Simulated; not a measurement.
A set of 12 reactions (substitution), with CCSD(T)/CBS values in kJ/mol:

```csv
reaction,ΔE
`C=[CH][Ga]([Cl])[Cl]` + `BN[SiH3]` → `BN([SiH3])C=C` + `[Cl][GaH][Cl]`,52.0
`C=C(N)[Te]C` + `[CH2]1[NH][AlH]1` → `C[N]1[CH2][AlH]1` + `C=C(N)[TeH]`,32.4
`C[SiH](C)S[SiH2]Cl` + `[NH2][GaH][CH2]F` → `C[NH][GaH][CH2]F` + `C[SiH2]S[SiH2]Cl`,92.7
`C[SiH2]C(C)=S` + `C[Si](O)(O)F` → `CO[Si](C)(O)F` + `CC([SiH3])=S`,106.9
`FC(Cl)[TeH]` + HCl → `FC(Cl)Cl` + H₂Te,17.9
`[SiH3]C[O][AlH][SiH3]` + `OBF` → `FBOC[SiH3]` + `[OH][AlH][SiH3]`,-4.7
`[CH3][Ge]([SH])([Cl])[Cl]` + `[OH][Al]1[CH2][NH]1` → `C[O][Al]1[CH2][NH]1` + `[SH][GeH]([Cl])[Cl]`,115.3
`O[SiH](O)CCl` + HI → `ClCI` + `O[SiH2]O`,55.6
`C=C(F)CCl` + H₂S → `C=C(F)CS` + HCl,-16.8
`CCBSC` + `[SiH3]SS` → `CCSS[SiH3]` + `BSC`,22.1
`FCOC(F)C(F)F` + `OC(F)(F)F` → `FC(F)OC(F)(F)F` + `FCOCF`,30.5
`N[SiH2]CBCl` + HCl → `ClBCCl` + `N[SiH3]`,95.8
```

Isolated molecules relaxed with PBE0-D4/def2-TZVP; ΔE leaves out vibrations. CBS: MP2 limit from def2 TZ/QZ plus the TZ coupled-cluster correction, frozen cores. This one scheme is used for every species. DFT in def2-TZVPP. B3LYP here is the variant with VWN-RPA as its local correlation; programs differ in this. Elements past krypton have def2 core potentials. For Ga, Ge, I, Te outer-core shells are correlated without core-valence functions, which leaves a few kJ/mol of doubt a bond. Scalar relativity is left out up to krypton. Each species was taken in one conformer, which may not be the lowest.

Q: Give the mean, mean absolute and largest difference (level minus CCSD(T)/CBS, kJ/mol) for: PBE-D4, PBE0-D4, B3LYP-D4, ωB97X-V, ωB97M-V, B2PLYP, PBE, PBE0, B3LYP, MP2/def2-TZVPP, CCSD/def2-TZVPP, CCSD(T)/def2-TZVPP, HF/def2-QZVPP, MP2/CBS(def2). (Estimate.)

A: Computed: 
| level | mean | mean absolute | largest |
| --- | --- | --- | --- |
| PBE-D4 | -4.2 | 5.3 | -13.8 |
| PBE0-D4 | -2.6 | 4.6 | -11.4 |
| B3LYP-D4 | -4.1 | 5.4 | -11.7 |
| ωB97X-V | -4.0 | 5.8 | -10.9 |
| ωB97M-V | -1.5 | 4.2 | -10.0 |
| B2PLYP | -4.0 | 4.6 | -8.9 |
| PBE | -5.7 | 6.6 | -11.9 |
| PBE0 | -4.0 | 5.6 | -11.7 |
| B3LYP | -6.3 | 7.8 | -17.5 |
| MP2/def2-TZVPP | 0.6 | 2.5 | 8.1 |
| CCSD/def2-TZVPP | -1.7 | 3.7 | -8.1 |
| CCSD(T)/def2-TZVPP | -1.7 | 2.8 | -6.8 |
| HF/def2-QZVPP | -7.3 | 11.0 | -26.6 |
| MP2/CBS(def2) | 2.2 | 4.3 | 10.1 |

The largest T1 diagnostic in the set is 0.016, for `CC([SiH3])=S` (customary mark 0.02).

CCSD(T)/CBS is a level of theory with its own doubt, and the functionals carry their triple-zeta basis error, so these figures describe this set and don't rank the functionals.

Wall times of runs on species here (2 to 15 atoms): PBE-D4/def2-TZVPP single point (46 runs), 0.2 to 13 s each on 2 to 4 threads, plus one NVIDIA H100 GPU for 4 of the runs; B97M-V/def2-TZVPP single point (32 runs), 0.55 to 29 s each on 2 to 4 threads, plus one NVIDIA H100 GPU for one of the runs; MP2/def2-QZVPP single point (38 runs), 3.9 to 76 s each on 2 to 4 threads, plus one NVIDIA H100 GPU for 5 of the runs; PBE0-D4/def2-TZVP vibrational analysis (32 runs), 1.5 s to 9.5 min each on 2 to 4 threads, plus one NVIDIA H100 GPU for 3 of the runs. They ran on various AMD EPYC, Arm Neoverse and Intel Xeon processors (where recorded). Some hosts and some GPUs were shared, and the program was a development build.
